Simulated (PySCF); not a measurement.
Symmetry of computed structures. Computed with PBE0/pcSseg-1 in PySCF (dipole) on a GFN2-xTB geometry, gas phase. The symmetry is that of the one conformer found, every atom within 0.08 Å of its image; none is proved a minimum here.

`[CH2:1]=[CH:2][SiH2:3][P:4]([SiH3:5])[SiH2:6][C:7]([CH3:8])=[O:9]` with C1–C2–Si3–P4 127°, C2–Si3–P4–Si5 -153°, Si3–P4–Si6–C7 -60°, P4–Si6–C7–C8 139°: symmetry, top, dipole?

C1; asymmetric top; symmetry number 1; this conformer is chiral (no improper operation); dipole 3.34 D.

`[CH3:1][CH:2]([CH3:3])[C@@H:4]([CH2:5][F:6])[CH:7]([F:8])[F:9]` with C1–C2–C4–C5 -59°, C2–C4–C5–F6 71°, C2–C4–C7–F8 50°: symmetry, top, dipole?

C1; asymmetric top; symmetry number 1; this conformer is chiral (no improper operation); dipole 2.21 D.

Point group, rotor type and polarity of `[F:1]/[CH:2]=[CH:3]\[O:4][SiH2:5][O:6][CH2:7][SiH3:8]` with C2–C3–O4–Si5 0°, C3–O4–Si5–O6 180°, O4–Si5–O6–C7 179°, Si5–O6–C7–Si8 -173°?

C1; near-prolate asymmetric top; symmetry number 1; this conformer is chiral (no improper operation); dipole 0.36 D; A, B, C = 5273, 499.9, 463.3 MHz.

Cost: 3 timed runs behind this (PBE0/pcSseg-1 NMR shielding; inputs of 17 to 22 atoms) took 54 to 72 s of wall time each, on one thread of Arm Neoverse N1 or Arm Neoverse V2. The hosts were shared with other jobs, which can slow a run.
